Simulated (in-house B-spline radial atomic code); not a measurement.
## Ionising Sg II (Sg+) with different functionals

Computed with a B-spline radial code for spherical atoms: four-component Dirac-Coulomb Hamiltonian, Fermi nucleus of rms radius 5.96664 fm, spin-restricted, spherical fractional occupations for the functionals, and exact exchange of hybrids averaged over the configuration. The ionisation energy is the difference of two self-consistent energies, [Rn] 5f14 6d3 7s2 → [Rn] 5f14 6d3 7s1, without Breit or QED terms; ε is the level of the shell that loses the electron (mean over j).

```json
{"method": "B97-1", "rung": "global hybrid", "ΔSCF (eV)": "17.58", "-ε(7s) (eV)": "14.72"}
{"method": "CAM-B3LYP", "rung": "range-separated hybrid", "ΔSCF (eV)": "?", "-ε(7s) (eV)": "?"}
{"method": "LC-wPBE", "rung": "range-separated hybrid", "ΔSCF (eV)": "?", "-ε(7s) (eV)": "?"}
{"method": "HSE06", "rung": "range-separated hybrid", "ΔSCF (eV)": "17.67", "-ε(7s) (eV)": "14.58"}
```

(1) What does CAM-B3LYP give?

(2) What does LC-wPBE give?

(3) Among the functionals, which spreads more, the ΔSCF values or the orbital energies?

(4) How do they compare with the NIST value?

Answers

(1) ΔSCF 17.62 eV, and -ε(7s) = 16.13 eV.

(2) ΔSCF 17.43 eV, and -ε(7s) = 17.23 eV.

(3) The orbital energies: ΔSCF values span about 0.24 eV and the orbital energies 2.65 eV; here energy differences depend much less on the functional than eigenvalues do.

(4) NIST lists 17.1 eV ± 0.5 (semi-empirical, ground level to ground level). Errors run from +0.33 to +0.57 eV; all lie within about twice that uncertainty, so the table can't rank the methods.

Time and hardware: 4 timed runs behind this needed 6.6 to 39 s of wall time each, on one thread (processor not recorded).
